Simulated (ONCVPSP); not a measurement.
Pseudopotential generation for chromium: ONCV, PBEsol, scalar-relativistic.

The input file (ONCVPSP 4.0.1):

```
# ATOM AND REFERENCE CONFIGURATION
# atsym  z   nc   nv     iexc    psfile
  Cr 24.00    4    3  -116133      upf
#
#   n    l    f
    1    0    2.00
    2    0    2.00
    2    1    6.00
    3    0    2.00
    3    1    6.00
    3    2    5.00
    4    0    1.00
#
# PSEUDOPOTENTIAL AND OPTIMIZATION
# lmax
    2
#
#   l,   rc,      ep,       ncon, nbas, qcut
    0    2.70    0.00    5    8    2.80
    1    0.95    0.00    5    8    9.70
    2    1.25    0.00    4    8   13.40
#
# LOCAL POTENTIAL
# lloc, lpopt,  rc(5),   dvloc0
    4    5    0.90    0.00
#
# VANDERBILT-KLEINMAN-BYLANDER PROJECTORs
# l, nproj, debl
    0    2    3.60
    1    3    1.40
    2    2    2.90
#
# MODEL CORE CHARGE
# icmod, fcfact, rcfact
    3    5.25    1.25
#
# LOG DERIVATIVE ANALYSIS
# epsh1, epsh2, depsh
   -3.00    5.00    0.02
#
# OUTPUT GRID
# rlmax, drl
    6.00    0.01
#
# TEST CONFIGURATIONS
# ncnf
    4
# nvcnf
#   n    l    f
    3
    3    1    6.00
    3    2    5.00
    4    0    0.00
#
    3
    3    1    6.00
    3    2    4.00
    4    0    0.00
#
    3
    3    1    6.00
    3    2    3.00
    4    0    0.00
#
    3
    3    1    6.00
    3    2    5.00
    4    0    0.50
#
```

Command:

```bash
oncvpsp.x < Cr.dat > Cr.out
```

The program printed (shortened: citation, most of the input echo, consistency checks and plot data are left out):

```
ONCVPSP  (Optimized Norm-Conservinng Vanderbilt PSeudopotential)
scalar-relativistic version 4.0.1

#   n    l    f        energy (Ha)
    1    0    2.00    -2.1587840E+02
    2    0    2.00    -2.4487458E+01
    2    1    6.00    -2.0590186E+01
    3    0    2.00    -2.7110480E+00
    3    1    6.00    -1.6661127E+00
    3    2    5.00    -1.0763331E-01
    4    0    1.00    -1.4758633E-01

Reference configufation results
  iterations    33
  all-electron total energy (Ha)   -1.04945291D+03

Begin loop to  construct optimized pseudo wave functions
and semi-local pseudopoentials for all angular momenta

   Wellstate for l =  0  n =  7
     eigenvalue =   3.4524
     asymptotic potential =   3.9524
     half-point radius =  4.4978

Calculating optimized projector #   1

 for l=   0

    Fraction of norm inside rc  0.331881
    Optimizing pswf for qcut=   2.81 a_B^-1,  ecut=   3.94 Ha
    Residual kinetic energy error=  3.20D-04 Ha

    Energy error per electron        Cutoff
         Ha          eV             Ha
         0.01000     0.27211        1.90
         0.00100     0.02721        3.32
         0.00010     0.00272        6.69
         0.00001     0.00027       17.04

Calculating optimized projector #   2

 for l=   0

    Fraction of norm inside rc  0.187480
    Optimizing pswf for qcut=   2.81 a_B^-1,  ecut=   3.94 Ha
    Residual kinetic energy error=  3.43D-01 Ha

    Energy error per electron        Cutoff
         Ha          eV             Ha
         0.01000     0.27211       11.82
         0.00100     0.02721       24.82
         0.00010     0.00272       28.88
         0.00001     0.00027       32.00

WARNING wellstate: negative energy specified for n= 4 l=  1
WARNING scattering state with energy  0.25000000
WARNING will be used for the first projector

   Wellstate for l =  1  n =  4
     eigenvalue =   0.2500
     asymptotic potential =   0.7500
     half-point radius =  3.8217

   Wellstate for l =  1  n =  5
     eigenvalue =   1.6500
     asymptotic potential =   2.1500
     half-point radius =  3.4279

Calculating optimized projector #   1

 for l=   1

    Fraction of norm inside rc  0.543684
    Optimizing pswf for qcut=   9.70 a_B^-1,  ecut=  47.08 Ha
    Residual kinetic energy error=  1.32D-03 Ha

    Energy error per electron        Cutoff
         Ha          eV             Ha
         0.01000     0.27211       19.70
         0.00100     0.02721       50.05
         0.00010     0.00272      176.95
         0.00001     0.00027      214.62

Calculating optimized projector #   2

 for l=   1

    Fraction of norm inside rc  0.048242
    Optimizing pswf for qcut=   9.70 a_B^-1,  ecut=  47.08 Ha
    Residual kinetic energy error=  1.58D-04 Ha

    Energy error per electron        Cutoff
         Ha          eV             Ha
         0.01000     0.27211       14.89
         0.00100     0.02721       21.67
         0.00010     0.00272       51.98
         0.00001     0.00027      236.16

Calculating optimized projector #   3

 for l=   1

    Fraction of norm inside rc  0.045408
    Optimizing pswf for qcut=   9.70 a_B^-1,  ecut=  47.08 Ha
    Residual kinetic energy error=  2.09D-04 Ha

    Energy error per electron        Cutoff
         Ha          eV             Ha
         0.01000     0.27211       16.42
         0.00100     0.02721       23.63
         0.00010     0.00272       54.84
         0.00001     0.00027      161.84

   Wellstate for l =  2  n =  5
     eigenvalue =   2.7924
     asymptotic potential =   3.2924
     half-point radius =  3.0355

Calculating optimized projector #   1

 for l=   2

    Fraction of norm inside rc  0.506468
    Optimizing pswf for qcut=  13.41 a_B^-1,  ecut=  89.85 Ha
    Residual kinetic energy error=  5.85D-06 Ha

    Energy error per electron        Cutoff
         Ha          eV             Ha
         0.01000     0.27211       49.13
         0.00100     0.02721       61.08
         0.00010     0.00272       70.83
         0.00001     0.00027       81.55

Calculating optimized projector #   2

 for l=   2

    Fraction of norm inside rc  0.083678
    Optimizing pswf for qcut=  13.41 a_B^-1,  ecut=  89.85 Ha
    Residual kinetic energy error=  8.92D-07 Ha

    Energy error per electron        Cutoff
         Ha          eV             Ha
         0.01000     0.27211       50.65
         0.00100     0.02721       63.98
         0.00010     0.00272       74.37
         0.00001     0.00027       82.34

Construct Vanderbilt / Kleinmman-Bylander projectors

B matrix Hermiticity error, ll=   0
   1   2    6.5529E-05

  Orthonormal projector coefficients  1.0511E+01  1.1083E+00

B matrix Hermiticity error, ll=   1
   1   2    1.8178E-04
   1   3   -3.3959E-04
   2   3    5.0239E-05

  Orthonormal projector coefficients -2.3868E+02  7.9893E+00  1.9645E+00

B matrix Hermiticity error, ll=   2
   1   2   -2.2217E-04

  Orthonormal projector coefficients -7.5953E+00 -1.8868E+00

Model core correction analysis
  based on d2Exc/dn_idn_j

d2excae - all-electron derivatives

   -3.575745D-02   -2.355353D-02   -2.238957D-03
   -2.355382D-02   -2.151580D-02   -1.043356D-02
   -2.238596D-03   -1.042701D-02   -3.462054D-02

d2excps - pseudofunction derivatives with no core correction

   -4.336971D-02   -2.958438D-02   -1.874122D-03
   -2.958501D-02   -2.522948D-02   -1.054652D-02
   -1.873744D-03   -1.053985D-02   -3.475734D-02

rms 2nd derivative error    4.011023E-03

rmatch, rhocmatch    0.4940   22.5070

Teter function model core charge with specified parameters

d2excps - pseudofunction derivatives with core correction

   -4.102169D-02   -2.818699D-02   -1.871745D-03
   -2.818759D-02   -2.435313D-02   -1.054477D-02
   -1.871368D-03   -1.053810D-02   -3.475736D-02

rms 2nd derivative error    2.963044E-03

Pseudoatom total energy  -59.619623

Diagnostic tests using Vanderbilt-Kleinman-Bylander pseudopotentials
  1 or more projectors used as specified by nproj input data

   l    rcore       rmatch      e in        delta e   norm test  slope test

   0   2.7013746   2.7833942  -0.1475863  -0.0000003   1.0000076   1.0000598
   0   2.7013746   2.7833942   3.4524137   0.0000311   1.0000952   1.0000952

   1   0.9539732   0.9829379  -1.6661127  -0.0000312   1.0001325   1.0001915
   1   0.9539732   0.9829379   0.2500000   0.0000165   1.0003332   1.0003332
   1   0.9539732   0.9829379   1.6500000   0.0000206   1.0004179   1.0004179

   2   1.2561552   1.2942948  -0.1076333   0.0000023   1.0000631   1.0000577
   2   1.2561552   1.2942948   2.7923667   0.0000321   1.0002680   1.0002680

 Testing for bound ghosts
   n   l    E NL Schr. Eq   E Basis Diag.   E Cutoff

       0                       -2.271470     35.70  WARNING - GHOST(-)
   1   0       -0.147587       -0.144280     35.70

       1                      -21.188191    433.27  WARNING - GHOST(-)
   2   1       -1.666144       -1.659775    433.27

   3   2       -0.107631       -0.082974    217.96

 Testing for highly-localized positive-energy ghosts
       l    <radius>/rc     E Basis Diag.   E Cutoff

Test configuration 0

   n   l     f        eae           eps        diff
   1   0  2.0000 -215.87840031
   2   0  2.0000  -24.48745793
   2   1  6.0000  -20.59018604
   3   0  2.0000   -2.71104803
   3   1  6.0000   -1.66611275   -1.66614398   -3.12D-05
   3   2  5.0000   -0.10763331   -0.10763105    2.27D-06
   4   0  1.0000   -0.14758633   -0.14758662   -2.87D-07

    Total energies and differences
      AE_ref= -1.04945291D+03  AE_tst= -1.04945291D+03  dif=  0.00D+00
      PS_ref= -5.96196234D+01  PS_tst= -5.96196234D+01  dif= -3.27D-13
      PSP excitation error=  3.27D-13

Test configuration 1

   n   l     f        eae           eps        diff
   1   0  2.0000 -216.13529361
   2   0  2.0000  -24.73424801
   2   1  6.0000  -20.83786298
   3   0  2.0000   -2.96636522
   3   1  6.0000   -1.92297685   -1.92081179    2.17D-03
   3   2  5.0000   -0.36175879   -0.36085263    9.06D-04

    Total energies and differences
      AE_ref= -1.04945291D+03  AE_tst= -1.04920031D+03  dif=  2.53D-01
      PS_ref= -5.96196234D+01  PS_tst= -5.93664601D+01  dif=  2.53D-01
      PSP excitation error= -5.60D-04

Test configuration 2

   n   l     f        eae           eps        diff
   1   0  2.0000 -216.65984857
   2   0  2.0000  -25.27416270
   2   1  6.0000  -21.37622588
   3   0  2.0000   -3.48680026
   3   1  6.0000   -2.43692961   -2.43461513    2.31D-03
   3   2  4.0000   -0.83838043   -0.83624904    2.13D-03

    Total energies and differences
      AE_ref= -1.04945291D+03  AE_tst= -1.04861178D+03  dif=  8.41D-01
      PS_ref= -5.96196234D+01  PS_tst= -5.87795258D+01  dif=  8.40D-01
      PSP excitation error=  1.04D-03

Test configuration 3

psatom: WARNING lschvkbb convergence error n,l,iter=   3   2   3
ea(ii),et,emin,emax -1.076310E-01 -1.183942E-01 -1.183942E-01 -1.183942E-01
run_config: WARNING for fully non-local PS atom, stg. 1
 WARNING no output for configuration 4

Test configuration 4

   n   l     f        eae           eps        diff
   1   0  2.0000 -215.99960512
   2   0  2.0000  -24.60409875
   2   1  6.0000  -20.70723115
   3   0  2.0000   -2.83167045
   3   1  6.0000   -1.78751801   -1.78660613    9.12D-04
   3   2  5.0000   -0.22839497   -0.22802110    3.74D-04
   4   0  0.5000   -0.25163577   -0.25213645   -5.01D-04

    Total energies and differences
      AE_ref= -1.04945291D+03  AE_tst= -1.04935342D+03  dif=  9.95D-02
      PS_ref= -5.96196234D+01  PS_tst= -5.95200129D+01  dif=  9.96D-02
      PSP excitation error= -1.12D-04
```

Note: ghosts flagged at negative energy: s at -61.8 eV, p at -576.6 eV; no localised positive-energy state flagged. A true bound ghost makes a file unfit for plane-wave use.

The run took about 6 s on one core of a shared server CPU.
